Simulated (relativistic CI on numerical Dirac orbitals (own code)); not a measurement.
Slater and spin-orbit integrals, Np LXXXVI

Method of calculation: Dirac-Coulomb-Breit CI, orbitals from a KLI potential per configuration, model QED, unscaled Slater integrals (own radial code, finite nucleus).

Slater integrals F^k, G^k are unscaled and averaged over j, outside the closed core 1s2; ζ comes from projecting the Hamiltonian with its Breit term on Σ l·s of the shell.

- 2s²2p⁴: F^2(2p,2p) = 1.8222e+06, ζ(2p) = 2.2462e+07 cm⁻¹; <r>(2p) = 0.05035, <r^2>(2p) = 0.003134 (bohr units).
- 2s2p⁵: G^1(2s,2p) = 2.0335e+06, ζ(2p) = 2.244e+07 cm⁻¹; <r>(2s) = 0.05445, <r^2>(2s) = 0.003574, <r>(2p) = 0.05039, <r^2>(2p) = 0.003139 (bohr units).
- 2s²2p³3s: F^2(2p,2p) = 1.8301e+06, ζ(2p) = 2.2666e+07, G^1(2p,3s) = 208470 cm⁻¹; <r>(2p) = 0.05015, <r^2>(2p) = 0.003108, <r>(3s) = 0.1311, <r^2>(3s) = 0.01978 (bohr units).

Averages of the first 10 configurations, taken without configuration mixing, which lowers the lowest level and can move excited configurations by several eV; other configurations of the list can lie among them:

| Configuration | Parity | States | Average energy above the lowest level (eV) |
| --- | --- | --- | --- |
| 2s²2p⁴ | even | 15 | 2795.1 |
| 2s2p⁵ | odd | 12 | 6200.2 |
| 2p⁶ | even | 1 | 9689.9 |
| 2s²2p³3s | odd | 40 | 17761.1 |
| 2s²2p³3p | even | 120 | 18748.8 |
| 2p⁵3s | odd | 12 | 24576.2 |
| 2s²2p³3d | odd | 200 | 19477.9 |
| 2p⁵3p | even | 36 | 25545.2 |
| 2p⁵3d | odd | 60 | 26275.3 |
| 2s2p⁴3s | even | 60 | 21126.1 |

Cost: the calculation behind this took 0.9 s of wall time on one thread (processor not recorded).
